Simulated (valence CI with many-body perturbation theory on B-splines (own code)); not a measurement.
**Lv111+: calculated level list**

Method: relativistic CI+MBPT: three valence electrons over a frozen Dirac-Fock core [He], radial functions for each j: 11 s, 11 p, 9 d, 7 f, 5 g, 2 h, 1 i, with the one-electron correlation potential Σ1, the two-electron term Σ2, the three-electron term Σ3, Breit, model QED; selected CI, second order for the rest (own B-spline code, finite nucleus).

No measured spectrum was set against this ion. As an estimate, large intervals hold to a few tenths of a per cent, small ones and those within an open d or f shell to about a per cent. The start configuration was taken from a lighter ion of the sequence.

Levels 1 to 45 of 99, with energies above the lowest level, (2s^2 2p1/2) J=1/2. "Leading %" is the weight of the configuration and term that name the level; weights of strongly mixed levels are sums over their largest components and can fall short. In the jj column 3d3/2^4 stands for four electrons in 3d with j = 3/2. Lifetimes count E1, E2, E3, M1 and M2 decay at the calculated energies, and are blank where another channel may lead or the interval is too uncertain; long ones can be off by a factor of two.

```csv
No.,Configuration,Term,J,E (eV),Leading %,g,Lifetime,Leading jj
1,2s2 2p,2P°,1/2,0,100,0.508,,2s^2 2p1/2 (100 %)
2,2s 2p2,4P,1/2,450,45,1.864,35.7 ps,2s 2p1/2^2 (100 %)
3,2s2 2p,2P°,3/2,14031,98,1.239,28.2 fs,2s^2 2p3/2 (98 %)
4,2s 2p2,4P,3/2,14268,89,1.554,42.0 fs,2s 2p1/2 2p3/2 (100 %)
5,2s 2p2,2D,5/2,14297,66,1.217,1.37 ps,2s 2p1/2 2p3/2 (100 %)
6,2s 2p2,2D,3/2,14463,60,0.909,512 as,2s 2p1/2 2p3/2 (100 %)
7,2s 2p2,2P,1/2,14471,67,1.274,496 as,2s 2p1/2 2p3/2 (100 %)
8,2p3,2P°,3/2,14914,49,1.242,692 as,2p1/2^2 2p3/2 (98 %)
9,2s 2p2,4P,5/2,28347,66,1.359,2.02 fs,2s 2p3/2^2 (100 %)
10,2s 2p2,2S,1/2,28567,67,1.843,645 as,2s 2p3/2^2 (100 %)
11,2s 2p2,2P,3/2,28571,56,1.117,332 as,2s 2p3/2^2 (100 %)
12,2p3,4S°,3/2,28829,56,1.386,336 as,2p1/2 2p3/2^2 (100 %)
13,2p3,2D°,5/2,28836,100,1.093,342 as,2p1/2 2p3/2^2 (100 %)
14,2p3,2P°,1/2,28964,100,0.507,329 as,2p1/2 2p3/2^2 (100 %)
15,2s2 3s,2S,1/2,34645,96,1.936,314 as,2s^2 3s (96 %)
16,2s2 3p,2P°,1/2,34770,90,0.632,3.11 fs,2s^2 3p1/2 (90 %)
17,2s 2p 3s,4P°,1/2,34866,86,2.315,334 as,2s 2p1/2 3s (97 %)
18,2s 2p 3s,4P°,3/2,34890,56,1.434,307 as,2s 2p1/2 3s (100 %)
19,2s 2p 3p,4D,1/2,34957,73,0.169,557 as,2s 2p1/2 3p1/2 (100 %)
20,2s 2p 3p,4D,3/2,34978,37,0.988,204 as,2s 2p1/2 3p1/2 (100 %)
21,2s 2p 3s,2P°,1/2,34989,94,0.521,361 as,2s 2p1/2 3s (95 %)
22,2s 2p 3p,4P,1/2,35125,43,1.810,307 as,2s 2p1/2 3p1/2 (98 %)
23,2p2 3s,4P,1/2,35407,43,1.940,365 as,2p1/2^2 3s (96 %)
24,2p2 3p,2P°,1/2,35479,48,0.602,138 as,2p1/2^2 3p1/2 (96 %)
25,2s2 3p,2P°,3/2,38920,97,1.292,2.67 fs,2s^2 3p3/2 (97 %)
26,2s2 3d,2D,3/2,39010,95,0.760,74.0 as,2s^2 3d3/2 (95 %)
27,2s 2p 3p,4P,3/2,39136,34,1.406,1.90 fs,2s 2p1/2 3p3/2 (100 %)
28,2s 2p 3p,2D,5/2,39163,44,1.248,3.40 fs,2s 2p1/2 3p3/2 (100 %)
29,2s 2p 3p,2D,3/2,39180,45,1.144,1.04 fs,2s 2p1/2 3p3/2 (99 %)
30,2s 2p 3p,2P,1/2,39186,44,1.365,485 as,2s 2p1/2 3p3/2 (100 %)
31,2s 2p 3d,4F°,3/2,39215,64,0.591,240 as,2s 2p1/2 3d3/2 (100 %)
32,2s 2p 3d,2F°,5/2,39243,40,0.929,474 as,2s 2p1/2 3d3/2 (100 %)
33,2s 2p 3d,2P°,3/2,39262,29,1.040,67.4 as,2s 2p1/2 3d3/2 (100 %)
34,2s 2p 3d,4D°,1/2,39270,51,0.474,60.9 as,2s 2p1/2 3d3/2 (100 %)
35,2p2 3p,2P°,3/2,39647,37,1.291,836 as,2p1/2^2 3p3/2 (96 %)
36,2p2 3d,2D,3/2,39716,44,0.757,408 as,2p1/2^2 3d3/2 (97 %)
37,2s2 3d,2D,5/2,39822,97,1.162,98.7 as,2s^2 3d5/2 (97 %)
38,2s 2p 3d,4P°,5/2,40026,34,1.285,98.6 as,2s 2p1/2 3d5/2 (100 %)
39,2s 2p 3d,2F°,7/2,40054,44,1.167,99.6 as,2s 2p1/2 3d5/2 (100 %)
40,2s 2p 3d,2F°,5/2,40072,44,1.038,97.2 as,2s 2p1/2 3d5/2 (100 %)
41,2s 2p 3d,2P°,3/2,40080,40,1.151,96.5 as,2s 2p1/2 3d5/2 (100 %)
42,2p2 3d,2D,5/2,40529,39,1.162,97.8 as,2p1/2^2 3d5/2 (97 %)
43,2p3,2P°,3/2,43017,50,1.237,224 as,2p3/2^3 (100 %)
44,2s2 4s,2S,1/2,46098,97,1.968,492 as,2s^2 4s (97 %)
45,2s2 4p,2P°,1/2,46143,96,0.634,807 as,2s^2 4p1/2 (96 %)
```

The ionisation energy to 2s2 1S_0 of the next ion comes out as 59182 eV. All 99 levels together are meant to be complete up to 50040 eV.

Cost: the calculation behind this took 1.8 min on one thread of Arm Neoverse V1. The host was shared with other jobs.
